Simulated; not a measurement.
Reactions of `N[Si](N)(O)O`.

Program: an electronic-structure code. Geometries: PBE0-D4/def2-TZVP. ΔE: electronic, gas phase. CCSD(T)/CBS adds triple-zeta CCSD(T) − MP2 to the extrapolated MP2 energy (def2 sets, frozen cores). This one scheme is used for every species. Functionals use def2-TZVPP. For Br outer-core shells are correlated without core-valence functions, which leaves a few kJ/mol of doubt a bond. Scalar relativity is left out up to krypton. Each species was taken in one conformer, which may not be the lowest.

```json
{"reaction": "`N[Si](N)(O)O` + silanol → `N[Si](N)(O)O[SiH3]` + H₂O", "CCSD/CBS(def2) (kJ/mol)": "-24", "PBE0-D4 (kJ/mol)": "-21", "HF/CBS(def2) (kJ/mol)": "-22", "ωB97X-V (kJ/mol)": "-20", "CCSD(T)/CBS(def2) (kJ/mol)": "-25"}
{"reaction": "`N[Si](N)(O)O` + H₂ → `N[SiH](N)O` + H₂O", "CCSD/CBS(def2) (kJ/mol)": "94", "PBE0-D4 (kJ/mol)": "93", "HF/CBS(def2) (kJ/mol)": "94", "ωB97X-V (kJ/mol)": "97", "CCSD(T)/CBS(def2) (kJ/mol)": "96"}
{"reaction": "`N[Si](N)(O)O` + `CC(F)S` → `N[Si](N)(O)F` + `CC(O)S`", "CCSD/CBS(def2) (kJ/mol)": "-41", "PBE0-D4 (kJ/mol)": "-36", "HF/CBS(def2) (kJ/mol)": "-39", "ωB97X-V (kJ/mol)": "-35", "CCSD(T)/CBS(def2) (kJ/mol)": "-40"}
{"reaction": "`N[Si](N)(O)O` + `CN[Si](N)(F)F` → `CN([Si](N)(O)O)[Si](N)(F)F` + NH₃", "CCSD/CBS(def2) (kJ/mol)": "5", "PBE0-D4 (kJ/mol)": "0", "HF/CBS(def2) (kJ/mol)": "23", "ωB97X-V (kJ/mol)": "1", "CCSD(T)/CBS(def2) (kJ/mol)": "1"}
{"reaction": "`N[Si](N)(O)O` + SiH₄ → `N[Si](N)(O)[SiH3]` + H₂O", "CCSD/CBS(def2) (kJ/mol)": "130", "PBE0-D4 (kJ/mol)": "113", "HF/CBS(def2) (kJ/mol)": "158", "ωB97X-V (kJ/mol)": "128", "CCSD(T)/CBS(def2) (kJ/mol)": "126"}
{"reaction": "`N[Si](N)(O)O` → `NO` + `N[Si]O`", "CCSD/CBS(def2) (kJ/mol)": "565", "PBE0-D4 (kJ/mol)": "548", "HF/CBS(def2) (kJ/mol)": "571", "ωB97X-V (kJ/mol)": "551", "CCSD(T)/CBS(def2) (kJ/mol)": "561"}
{"reaction": "`N[Si](N)(O)O` → `NN` + `O[Si]O`", "CCSD/CBS(def2) (kJ/mol)": "460", "PBE0-D4 (kJ/mol)": "448", "HF/CBS(def2) (kJ/mol)": "460", "ωB97X-V (kJ/mol)": "450", "CCSD(T)/CBS(def2) (kJ/mol)": "458"}
{"reaction": "`N[Si](N)(O)O` + H–F → `N[Si](O)(O)F` + NH₃", "CCSD/CBS(def2) (kJ/mol)": "-94", "PBE0-D4 (kJ/mol)": "-90", "HF/CBS(def2) (kJ/mol)": "-110", "ωB97X-V (kJ/mol)": "-95", "CCSD(T)/CBS(def2) (kJ/mol)": "-92"}
{"reaction": "`N[Si](N)(O)O` + H₂ → `N[SiH](O)O` + NH₃", "CCSD/CBS(def2) (kJ/mol)": "50", "PBE0-D4 (kJ/mol)": "50", "HF/CBS(def2) (kJ/mol)": "42", "ωB97X-V (kJ/mol)": "52", "CCSD(T)/CBS(def2) (kJ/mol)": "52"}
{"reaction": "`N[Si](N)(O)O` + HBr → `N[Si](N)(O)Br` + H₂O", "CCSD/CBS(def2) (kJ/mol)": "3", "PBE0-D4 (kJ/mol)": "-3", "HF/CBS(def2) (kJ/mol)": "17", "ωB97X-V (kJ/mol)": "5", "CCSD(T)/CBS(def2) (kJ/mol)": "1"}
```

Largest T1 diagnostic: 0.015, for `O[Si]O`.

Wall times of runs on species here (2 to 19 atoms): PBE0-D4/def2-TZVPP single point (23 runs), 0.05 to 7 s each on 2 to 4 threads, plus one NVIDIA H100 GPU for 3 of the runs; wB97X-V/def2-TZVPP single point (23 runs), 0.15 to 14 s each on 2 to 4 threads, plus one NVIDIA H100 GPU for 3 of the runs; CCSD(T)/def2-TZVPP single point (23 runs), 0.1 s to 7.1 min each on 2 to 4 threads, plus one NVIDIA H100 GPU for 4 of the runs; PBE0-D4/def2-TZVP relaxation (23 runs), 0.15 to 48 s each on 2 to 4 threads, plus one NVIDIA H100 GPU for 3 of the runs; PBE0-D4/def2-TZVP vibrational analysis (19 runs), 0.15 s to 4.3 min each on 2 to 4 threads. They ran on various AMD EPYC, Arm Neoverse and Intel Xeon processors (where recorded). Some hosts and some GPUs were shared, and the program was a development build.
